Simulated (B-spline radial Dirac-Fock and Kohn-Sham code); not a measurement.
## Magnetic form factor of the 5f shell of U⁴⁺

System: uranium as U⁴⁺, [Rn] 5f2.

Calculated with an atomic code on a B-spline grid, using Dirac-Fock densities. ⟨j_K⟩ is the integral of the 5f radial density with the spherical Bessel function j_K(4πsr), s = sin θ/λ.

Hund's rules give S = 1, L = 5, J = 4 for 5f2, so g = 0.800, and the dipole approximation is F = ⟨j0⟩ + C₂⟨j2⟩ with C₂ = (2 − g)/g = 1.500.

```tsv
s (Å⁻¹)	⟨j0⟩	⟨j2⟩	⟨j4⟩	⟨j6⟩	F (dipole)	tabulated ⟨j0⟩
0	1.0000	0.0000	0.0000	0.0000	1.0000	1.0001
0.05	0.9631	0.0146	0.0001	0.0000	0.9851	0.9631
0.1	0.8612	0.0536	0.0014	0.0000	0.9416	0.8607
0.15	0.7161	0.1049	0.0061	0.0003	0.8735	0.7155
0.2	0.5547	0.1547	0.0158	0.0012	0.7869	0.5543
0.25	0.4000	0.1928	0.0304	0.0034	0.6892	0.4003
0.3	0.2667	0.2142	0.0482	0.0074	0.5880	0.2677
0.35	0.1613	0.2189	0.0666	0.0134	0.4896	0.1625
0.4	0.0840	0.2098	0.0832	0.0209	0.3988	0.0847
0.45	0.0316	0.1911	0.0963	0.0295	0.3183	0.0314
0.5	-0.0008	0.1668	0.1052	0.0382	0.2494	-0.0017
0.6	-0.0251	0.1139	0.1103	0.0538	0.1457	-0.0254
0.7	-0.0205	0.0675	0.1020	0.0641	0.0808	-0.0190
0.8	-0.0066	0.0336	0.0860	0.0683	0.0439	-0.0048
0.9	0.0071	0.0122	0.0674	0.0670	0.0253	0.0071
1	0.0168	0.0006	0.0494	0.0619	0.0177	0.0146
1.1	0.0220	-0.0040	0.0338	0.0543	0.0160	0.0185
1.2	0.0235	-0.0044	0.0215	0.0457	0.0170	0.0203
1.4	0.0197	0.0005	0.0059	0.0289	0.0205	0.0213
1.6	0.0127	0.0062	-0.0004	0.0157	0.0220	–
```

Radial moments of the shell: ⟨r²⟩ = 2.042, ⟨r⁴⟩ = 7.632, ⟨r⁶⟩ = 47.77 in powers of bohr. Tabulated ⟨j0⟩: the fit in Brown, International Tables for Crystallography C, 4.4.5, itself from free-ion calculations whose configuration may differ.
